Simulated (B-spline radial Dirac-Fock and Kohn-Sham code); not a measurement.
Radiative decay of the M3 hole in Lr²⁺

System: Lr²⁺, configuration [Rn] 5f14 7s1.

Input file task.json (cfg lists n, l and occupation; rrms is the nuclear radius in fm):

```json
{"items": [{
  "Z": 103,
  "q": 2,
  "cfg": [[1, 0, 2], [2, 0, 2], [2, 1, 6], [3, 0, 2], [3, 1, 6], [3, 2, 10], [4, 0, 2], [4, 1, 6], [4, 2, 10], [4, 3, 14], [5, 0, 2], [5, 1, 6], [5, 2, 10], [5, 3, 14], [6, 0, 2], [6, 1, 6], [7, 0, 1]],
  "A": 266,
  "rrms": 5.9465,
  "do": ["binding", "quiet", "decay"],
  "holes": ["K", "L1", "L2", "L3", "M1", "M2", "M3", "M4", "M5", "N1", "N2", "N3", "N4", "N5", "N6", "N7"]
}]}
```

Run with: `python xray_run.py task.json out`

These are calculated numbers from a B-spline atomic structure program; the model is independent-particle rates on relativistic LDA orbitals of the hole state (multipoles up to L = 3, Coulomb Auger matrix elements, transition energies from Dirac-Fock).

```
 line  multipole  energy (eV)  width (meV)  share (%)
M3-M4         E1        692.0        0.203     0.0737
M3-M5         E1        990.9         5.83       2.12
M3-N1         E1       3685.2         44.9       16.3
M3-N2         E2       3897.6        0.173     0.0628
M3-N3         E2       4344.3        0.150     0.0546
M3-N4         E1       4675.3         19.9       7.23
   Mγ         E1       4753.2          145       52.4
M3-N6         E2       5190.2        0.461      0.167
M3-N7         E2       5211.6         2.75      0.997
M3-O1         E1       5350.6         12.2       4.42
M3-O2         E2       5441.1       0.0437     0.0159
M3-O3         E2       5557.4       0.0462     0.0168
M3-O4         E1       5690.7         4.90       1.78
M3-O5         E1       5708.0         36.5       13.2
M3-P1         E1            –         2.48      0.898
M3-O6         E2       5858.1       0.0442     0.0160
M3-O7         E2       5860.7        0.266     0.0964
M3-Q1         E1       5872.2        0.198     0.0719
```

The listed lines hold 100.0 % of the radiative rate. A dash stands for an energy that rests on an unreliable hole state. The radiative width is 0.276 eV in the length form and 0.275 eV in the velocity form; the two differ because the transition energies are not eigenvalue differences of the potential that gave the orbitals.
